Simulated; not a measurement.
Program: an electronic-structure code. Geometries: PBE0-D4/def2-TZVP. ΔE: electronic, gas phase. CCSD(T)/CBS adds triple-zeta CCSD(T) − MP2 to the extrapolated MP2 energy (def2 sets, frozen cores). This one scheme is used for every species. Functionals use def2-TZVPP. Scalar relativity is left out up to krypton. Each species was taken in one conformer, which may not be the lowest.

`[BH2][Zn][OH]` + `[SiH3]S` → `[BH2][Zn][S][SiH3]` + H₂O  (ligand exchange at a Zn–O bond)

`[BH2][Zn][OH]`:

Cartesian coordinates in Å:
```
B 0.295 1.355 0.538
Zn -0.111 -0.448 -0.317
O -0.469 -1.970 -1.174
H 0.437 1.480 1.720
H 0.405 2.354 -0.112
H -0.559 -2.770 -0.655
```

`[SiH3]S`:

Z-matrix (Å, degrees):
```
Si
S 1 2.137
H 1 1.485 2 111.6
H 1 1.485 2 111.6 3 -122.0
H 1 1.482 2 104.8 3 119.0
H 2 1.344 1 94.7 3 60.9
```

`[BH2][Zn][S][SiH3]`:

Cartesian coordinates in Å:
```
B -2.400 -1.084 -0.800
Zn -1.022 -0.322 0.522
S 0.417 0.482 1.957
Si 1.892 0.828 0.468
H -3.491 -1.426 -0.448
H -2.154 -1.209 -1.965
H 3.125 0.049 0.750
H 2.242 2.269 0.394
H 1.391 0.413 -0.878
```

H₂O:

```xyz
3

O    -0.120    0.124    0.349
H     0.666    0.397   -0.129
H    -0.546   -0.521   -0.220
```

| level | ΔE (kcal/mol) | difference from CCSD(T)/CBS |
| --- | --- | --- |
| B2PLYP | -12.7 | 3.0 |
| PBE-QIDH | -16.2 | -0.5 |
| r2SCANh | -15.1 | 0.6 |
| r2SCAN0 | -16.1 | -0.4 |
| CAM-B3LYP | -11.3 | 4.4 |
| RPA@PBE/def2-TZVPP | -12.2 | 3.5 |
| HF/def2-SVP | -17.0 | -1.3 |
| MP2/def2-SVP | -15.7 | 0.0 |
| CCSD(T)/def2-SVP | -15.1 | 0.6 |
| MP2/CBS(def2) | -16.1 | -0.4 |
| CCSD(T)/CBS | -15.7 | 0 |

Largest T1 diagnostic among the species: 0.017.

The D4 term adds −1.7 kcal/mol with B3LYP and −0.9 kcal/mol with PBE0; it sums over pairs of atoms, weighted by their polarisabilities, and B3LYP, whose exchange is more repulsive, gets the larger term. In def2-TZVPP, CCSD(T) changes the Hartree–Fock value by +1.2 kcal/mol (the triples alone add −0.2 kcal/mol) and MP2 by +0.8 kcal/mol. From PBE to PBE0 (25 % exact exchange), in def2-TZVPP and without D4, ΔE moves by −2.3 kcal/mol.

B3LYP here is the variant with VWN-RPA as its local correlation; programs differ in this.

Wall-clock times of runs on species here (3 to 9 atoms): CCSD(T)/def2-SVP single point (2 runs), 0.15 to 0.45 s each on 2 threads; PBE0-D4/def2-TZVPP single point (4 runs), 0.2 to 3.3 s each on 2 to 4 threads; CCSD(T)/def2-TZVPP single point (2 runs), 0.3 to 8 s each on 2 threads; PBE0-D4/def2-TZVP relaxation (4 runs), 0.8 to 58 s each on 2 to 4 threads; PBE0-D4/def2-TZVP vibrational analysis (4 runs), 0.8 s to 1.9 min each on 2 to 4 threads. They ran on AMD EPYC 7B13 or Arm Neoverse V1 (where recorded). Some hosts were shared with other jobs. The program was a development build.
